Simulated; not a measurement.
Ta, 73 electrons, occupied as [Kr] 4d10 4f14 5s2 5p5 5d3 6s2 5f1 (not the ground configuration). Method: scalar-relativistic Kohn-Sham, LDA (Slater exchange, Perdew-Wang correlation), spin-unpolarised, spherical densities, finite nucleus; Fermi nuclear charge, rms radius 5.3507 fm; computed with a radial shooting solver on a logarithmic mesh with Libxc functionals.

Normalised radial functions P(r) = r R(r), r in bohr:

r	4d	6s
0.001178	0.0000	0.0247
0.001404	0.0000	0.0281
0.001688	0.0001	0.0321
0.002013	0.0001	0.0362
0.0024	0.0002	0.0406
0.002885	0.0003	0.0455
0.00344	0.0005	0.0502
0.004102	0.0008	0.0549
0.004892	0.0013	0.0591
0.00588	0.0021	0.0628
0.007011	0.0033	0.0650
0.008361	0.0053	0.0654
0.01005	0.0086	0.0630
0.01198	0.0136	0.0572
0.01429	0.0214	0.0471
0.01718	0.0340	0.0314
0.02048	0.0524	0.0112
0.02442	0.0797	-0.0135
0.02936	0.1214	-0.0424
0.03501	0.1778	-0.0696
0.04174	0.2545	-0.0915
0.05018	0.3589	-0.1024
0.05983	0.4811	-0.0947
0.07135	0.6179	-0.0652
0.08576	0.7584	-0.0117
0.1023	0.8610	0.0526
0.1219	0.8928	0.1126
0.1466	0.8037	0.1461
0.1748	0.5675	0.1291
0.2084	0.1797	0.0575
0.2485	-0.3187	-0.0520
0.2987	-0.8624	-0.1626
0.3562	-1.2857	-0.2119
0.4248	-1.5145	-0.1702
0.5106	-1.5037	-0.0325
0.6088	-1.2911	0.1420
0.726	-0.9689	0.2876
0.8727	-0.6202	0.3394
1.041	-0.3490	0.2597
1.241	-0.1673	0.0670
1.492	-0.0640	-0.1992
1.779	-0.0207	-0.4434
2.121	-0.0052	-0.6153
2.549	-0.0009	-0.6804
3.04	-0.0001	-0.6322
3.625	0.0000	-0.5055
4.357	0.0000	-0.3396
5.195	0.0000	-0.1958
6.195	0.0000	-0.0940
7.447	0.0000	-0.0354
8.88	0.0000	-0.0111
10.59	0.0000	-0.0027
12.63	0.0000	-0.0005
15.18	0.0000	-0.0001
18.1	0.0000	0.0000
21.58	0.0000	0.0000
25.94	0.0000	0.0000
30.93	0.0000	0.0000
36.88	0.0000	0.0000
44.34	0.0000	0.0000
52.87	0.0000	0.0000

4d: eigenvalue -233.27 eV, 1 radial node at r = 0.223 bohr, <r> = 0.523 bohr, 90 % of the charge inside 0.786 bohr. 6s: eigenvalue -11.398 eV, 5 radial nodes at r = 0.0223, 0.0887, 0.230, 0.528, 1.30 bohr, <r> = 2.92 bohr, 90 % of the charge inside 4.24 bohr.

Cost: the run behind this needed 0.23 s of wall time on one thread of Arm Neoverse N1. The host was shared with other jobs.
